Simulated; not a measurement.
Reactions of AsH4OP (`PO[AsH2]`).

Program: an electronic-structure code. Geometries: PBE0-D4/def2-TZVP. ΔE: electronic, gas phase. CCSD(T)/CBS is the MP2 limit (def2-TZVPP, def2-QZVPP) plus CCSD(T) − MP2 in def2-TZVPP, frozen cores. This one scheme is used for every species. Functionals use def2-TZVPP. def2 core potentials past Kr. For As, Sn outer-core shells are correlated without core-valence functions, which leaves a few kJ/mol of doubt a bond. Scalar relativity is left out up to krypton. Each species was taken in one conformer, which may not be the lowest.

```
                                                             reaction  ωB97X-V (eV)  HF/CBS(def2) (eV)  CCSD/CBS(def2) (eV)  ωB97M-V (eV)
                `PO[AsH2]` + `B[SiH](C)C` → `B[AsH2]` + `C[SiH](C)OP`         -1.92              -2.02                -2.03         -1.97
                              `PO[AsH2]` + `OCS` → `OCSP` + `O[AsH2]`         -0.31              -0.12                -0.31         -0.33
`PO[AsH2]` + `[SiH3][SnH2][SH]` → `[PH2][SnH2][SH]` + `[SiH3]O[AsH2]`         -1.17              -1.29                -1.24         -1.20
`PO[AsH2]` + `[AlH2][SiH2][SiH3]` → `[AlH2][SiH2]P` + `[SiH3]O[AsH2]`         -1.17              -1.31                -1.24         -1.21
                          `PO[AsH2]` + `N=CF` → `F/C=N/P` + `O[AsH2]`          0.14               0.20                 0.16          0.14
```

Give the CCSD(T)/CBS values in the same order. (An estimate is asked.)

The calculation gave: -2.02, -0.35, -1.23, -1.23, 0.14 eV.

Largest T1 diagnostic: 0.014, for `F/C=N/P`.

Wall-clock times of runs on species here (5 to 14 atoms): PBE0-D4/def2-TZVPP single point (14 runs), 0.75 to 15 s each on 2 to 4 threads; wB97M-V/def2-TZVPP single point (14 runs), 2.8 to 85 s each on 2 to 4 threads; PBE0-D4/def2-TZVP relaxation (14 runs), 7 s to 1.7 min each on 2 to 4 threads; CCSD(T)/def2-QZVPP single point, 5.7 min on 2 threads. They ran on various AMD EPYC, Arm Neoverse and Intel Xeon processors. The hosts were shared, and the program was a development build.
